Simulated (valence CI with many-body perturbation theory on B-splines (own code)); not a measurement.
# Rg XCIX: calculated level list

Level of theory: valence CI with perturbative core correlation (CI+MBPT): three valence electrons over a frozen Dirac-Fock core [Ne], a basis of 11 s, 11 p, 10 d, 8 f, 5 g, 2 h functions for each j, with the one-electron correlation potential Σ1, the two-electron term Σ2, the three-electron term Σ3, Breit, model QED; selected CI, second order for the rest, scaled by the run's own slope (own B-spline code, finite nucleus).

No measured spectrum was set against this ion. As an estimate, large intervals hold to a few tenths of a per cent, small ones and those within an open d or f shell to about a per cent. The start configuration was taken from a lighter ion of the sequence.

Levels 46 to 90 of 175, with energies above the lowest level, (3s^2 3p1/2) J=1/2. "Leading %" is the weight of the configuration and term that name the level; weights of strongly mixed levels are sums over their largest components and can fall short. In the jj column 3d3/2^4 stands for four electrons in 3d with j = 3/2. Lifetimes count E1, E2, E3, M1 and M2 decay at the calculated energies, and are blank where another channel may lead or the interval is too uncertain; long ones can be off by a factor of two.

| No. | Configuration | Term | J | E (eV) | Leading % | Second component | Lifetime | g | Leading jj |
| --- | --- | --- | --- | --- | --- | --- | --- | --- | --- |
| 46 | 3s 3p 3d | 4D° | 7/2 | 6946.4 | 51 | 38 % 3s 3p 3d 2F° | 154 fs | 1.265 | 3s 3p3/2 3d5/2 (100 %) |
| 47 | 3s 3p 3d | 2D° | 3/2 | 6956.5 | 45 | 33 % 3s 3p 3d 2P° | 53.1 fs | 1.112 | 3s 3p3/2 3d5/2 (99 %) |
| 48 | 3s 3p 3d | 2F° | 7/2 | 6982.1 | 70 | 17 % 3s 3p 3d 4D° | 5.99 fs | 1.172 | 3s 3p3/2 3d5/2 (100 %) |
| 49 | 3s 3p 3d | 2P° | 1/2 | 6993.8 | 82 | 9 % 3s 3p 3d 4D° | 160 fs | 0.751 | 3s 3p3/2 3d5/2 (99 %) |
| 50 | 3s 3p 3d | 2P° | 3/2 | 7012.7 | 71 | 11 % 3s 3p 3d 4P° | 5.99 fs | 1.277 | 3s 3p3/2 3d5/2 (100 %) |
| 51 | 3s 3p 3d | 2D° | 5/2 | 7015.6 | 61 | 22 % 3s 3p 3d 2F° | 6.30 fs | 1.103 | 3s 3p3/2 3d5/2 (99 %) |
| 52 | 3p 3d2 | 4G° | 5/2 | 7061.1 | 49 | 38 % 3p 3d2 2F° | 31.4 fs | 0.729 | 3p1/2 3d3/2^2 (100 %) |
| 53 | 3p 3d2 | 2P° | 1/2 | 7141.0 | 51 | 35 % 3p 3d2 4D° | 9.57 fs | 0.613 | 3p1/2 3d3/2^2 (100 %) |
| 54 | 3p 3d2 | 2D° | 3/2 | 7144.7 | 43 | 31 % 3p 3d2 4F° | 4.86 fs | 0.785 | 3p1/2 3d3/2^2 (100 %) |
| 55 | 3p2 3d | 4D | 7/2 | 7253.3 | 48 | 26 % 3p2 3d 4F | 10.9 fs | 1.274 | 3p1/2 3p3/2 3d5/2 (92 %) |
| 56 | 3p2 3d | 2G | 9/2 | 7258.3 | 54 | 27 % 3p2 3d 4F | 28.7 fs | 1.145 | 3p1/2 3p3/2 3d5/2 (81 %) |
| 57 | 3p2 3d | 2P | 3/2 | 7271.8 | 50 | 18 % 3p2 3d 4P | 13.5 fs | 1.296 | 3p1/2 3p3/2 3d5/2 (90 %) |
| 58 | 3p2 3d | 2D | 5/2 | 7274.3 | 38 | 14 % 3p2 3d 2F | 22.3 fs | 1.101 | 3p1/2 3p3/2 3d5/2 (80 %) |
| 59 | 3s 3d2 | 4F | 7/2 | 7286.2 | 35 | 29 % 3p2 3d 2F | 17.9 fs | 1.156 | 3p1/2 3p3/2 3d5/2 (52 %) |
| 60 | 3p2 3d | 4P | 5/2 | 7298.9 | 43 | 28 % 3p2 3d 2F | 10.0 fs | 1.254 | 3p1/2 3p3/2 3d5/2 (88 %) |
| 61 | 3p2 3d | 2P | 1/2 | 7311.9 | 37 | 30 % 3p2 3d 2S | 43.4 fs | 1.238 | 3p1/2 3p3/2 3d5/2 (72 %) |
| 62 | 3s 3d2 | 4F | 5/2 | 7312.8 | 57 | 16 % 3s 3d2 4P | 8.11 fs | 1.105 | 3s 3d3/2 3d5/2 (93 %) |
| 63 | 3p2 3d | 2D | 3/2 | 7322.4 | 44 | 16 % 3p2 3d 4D | 11.8 fs | 0.942 | 3p1/2 3p3/2 3d5/2 (82 %) |
| 64 | 3s 3d2 | 4P | 3/2 | 7324.7 | 81 | 9 % 3s 3d2 2D | 8.81 fs | 1.497 | 3s 3d3/2 3d5/2 (99 %) |
| 65 | 3s 3d2 | 4F | 7/2 | 7325.9 | 38 | 29 % 3s 3d2 2G | 7.74 fs | 1.072 | 3s 3d3/2 3d5/2 (67 %) |
| 66 | 3s 3d2 | 2G | 9/2 | 7348.1 | 61 | 20 % 3s 3d2 4F | 5.28 fs | 1.136 | 3s 3d3/2 3d5/2 (81 %) |
| 67 | 3s 3d2 | 2G | 7/2 | 7360.9 | 50 | 22 % 3s 3d2 2F | 5.49 fs | 0.996 | 3s 3d3/2 3d5/2 (77 %) |
| 68 | 3s 3d2 | 2F | 5/2 | 7361.3 | 40 | 24 % 3s 3d2 4P | 4.78 fs | 1.119 | 3s 3d3/2 3d5/2 (75 %) |
| 69 | 3s 3d2 | 2P | 3/2 | 7376.0 | 37 | 17 % 3s 3d2 2D | 4.72 fs | 1.078 | 3s 3d3/2 3d5/2 (73 %) |
| 70 | 3s 3d2 | 2P | 1/2 | 7389.9 | 47 | 24 % 3s 3d2 4P | 4.48 fs | 1.257 | 3s 3d3/2 3d5/2 (71 %) |
| 71 | 3p 3d2 | 4G° | 7/2 | 7607.2 | 52 | 17 % 3p 3d2 2G° | 298 fs | 0.985 | 3p1/2 3d3/2 3d5/2 (100 %) |
| 72 | 3p 3d2 | 2D° | 5/2 | 7612.3 | 24 | 23 % 3p 3d2 4F° | 137 fs | 1.031 | 3p1/2 3d3/2 3d5/2 (100 %) |
| 73 | 3p 3d2 | 4D° | 3/2 | 7623.6 | 41 | 18 % 3p 3d2 2D° | 207 fs | 1.122 | 3p1/2 3d3/2 3d5/2 (100 %) |
| 74 | 3p 3d2 | 2H° | 9/2 | 7629.7 | 57 | 31 % 3p 3d2 2G° | 354 fs | 0.977 | 3p1/2 3d3/2 3d5/2 (100 %) |
| 75 | 3p 3d2 | 4P° | 1/2 | 7630.2 | 50 | 28 % 3p 3d2 4D° | 296 fs | 1.756 | 3p1/2 3d3/2 3d5/2 (100 %) |
| 76 | 3p 3d2 | 2D° | 5/2 | 7679.7 | 28 | 17 % 3p 3d2 4D° | 7.46 fs | 1.116 | 3p1/2 3d3/2 3d5/2 (100 %) |
| 77 | 3p 3d2 | 2F° | 7/2 | 7687.9 | 51 | 29 % 3p 3d2 2G° | 7.73 fs | 1.071 | 3p1/2 3d3/2 3d5/2 (100 %) |
| 78 | 3p 3d2 | 2P° | 3/2 | 7698.9 | 35 | 23 % 3p 3d2 4D° | 7.12 fs | 1.308 | 3p1/2 3d3/2 3d5/2 (100 %) |
| 79 | 3s 3d2 | 4F | 9/2 | 7832.3 | 76 | 24 % 3s 3d2 2G | 162 fs | 1.248 | 3s 3d5/2^2 (100 %) |
| 80 | 3s 3d2 | 2D | 5/2 | 7859.8 | 49 | 43 % 3s 3d2 4P | 143 fs | 1.317 | 3s 3d5/2^2 (100 %) |
| 81 | 3s 3d2 | 2F | 7/2 | 7874.1 | 63 | 20 % 3s 3d2 2G | 123 fs | 1.079 | 3s 3d5/2^2 (99 %) |
| 82 | 3s 3d2 | 2D | 3/2 | 7883.7 | 45 | 42 % 3s 3d2 2P | 114 fs | 1.036 | 3s 3d5/2^2 (99 %) |
| 83 | 3s 3d2 | 2S | 1/2 | 7913.8 | 62 | 23 % 3s 3d2 4P | 114 fs | 1.908 | 3s 3d5/2^2 (99 %) |
| 84 | 3p 3d2 | 4D° | 7/2 | 8171.1 | 42 | 28 % 3p 3d2 2F° | 173 fs | 1.224 | 3p1/2 3d5/2^2 (100 %) |
| 85 | 3p 3d2 | 2G° | 9/2 | 8181.1 | 38 | 25 % 3p 3d2 4G° | 194 fs | 1.103 | 3p1/2 3d5/2^2 (100 %) |
| 86 | 3p 3d2 | 2P° | 3/2 | 8191.9 | 30 | 24 % 3p 3d2 2D° | 158 fs | 1.287 | 3p1/2 3d5/2^2 (100 %) |
| 87 | 3p 3d2 | 2F° | 5/2 | 8197.5 | 39 | 29 % 3p 3d2 2D° | 168 fs | 1.061 | 3p1/2 3d5/2^2 (100 %) |
| 88 | 3p 3d2 | 2P° | 1/2 | 8239.6 | 70 | 21 % 3p 3d2 4D° | 134 fs | 0.614 | 3p1/2 3d5/2^2 (100 %) |
| 89 | 3s2 4s | 2S | 1/2 | 8833.4 | 99 |  | 1.75 fs | 1.975 | 3s^2 4s (99 %) |
| 90 | 3s2 4p | 2P° | 1/2 | 8975.3 | 99 |  | 5.63 fs | 0.646 | 3s^2 4p1/2 (99 %) |

Where two levels of one J and parity lie close, their mixing, g and order are uncertain.

The run behind this needed 76 s of wall time on one thread of Arm Neoverse V1. The host was shared with other jobs, which can slow a run.
